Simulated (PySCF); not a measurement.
## Which determinant of SnAt⁺ lies lowest?

Unrestricted PBE0; basis Sn cc-pVDZ-PP with ECP28, At cc-pVDZ-PP with ECP60; scalar-relativistic core potentials; PySCF 2.14. Outer shells of the fragments: Sn+ 4d10 5s2 5p1; At 5d10 6s2 6p5.

Followed along the bond (rough minima from three points):

```
2Ms+1  unpaired  ⟨S²⟩ at the start  R at minimum (Å)  Te (eV)
    1      none               0.00              2.70     0.00
    3      π ↑↑               2.00  none in the scan   ≤ 2.24
```

Solutions found at the starting distance of 2.875 Å, counted from the lowest of them; the search is not exhaustive and high or unbound solutions are not listed, so other states can lie among these:

```csv
2Ms+1,unpaired,term,E (eV),⟨S²⟩,⟨Lz²⟩,μ (D)
1,none,¹Σ⁺,0.00,0.00,0.00,-6.41
3,π ↑↑,mixed,2.22,2.00,2.01,-2.14
3,π ↑↑,mixed,2.37,2.00,2.01,-2.24
1,π ↑↓,mixed,2.38,1.01,2.01,-2.26
3,"σ ↑, π ↑",³Π,2.71,2.01,1.01,-4.38
1,"σ ↓, π ↑",mixed,2.91,1.01,1.01,-4.26
```

A term symbol is given only where ⟨S²⟩ and ⟨Lz²⟩ are close to those of a pure state; real π, δ and φ orbitals otherwise mix terms. A positive dipole points towards At; it is taken about the centre of mass and depends on that origin.

These are scalar-relativistic numbers at best; spin–orbit coupling would shift them, the dissociation energy most. Counting both spins, an empty level lies below a filled one in some of these solutions, because spin and occupation are held.

Timing: the PySCF run behind this (2 atoms in its input) took 8.1 s of wall time on one thread of Arm Neoverse V1. The host was shared with other jobs, which can slow a run.
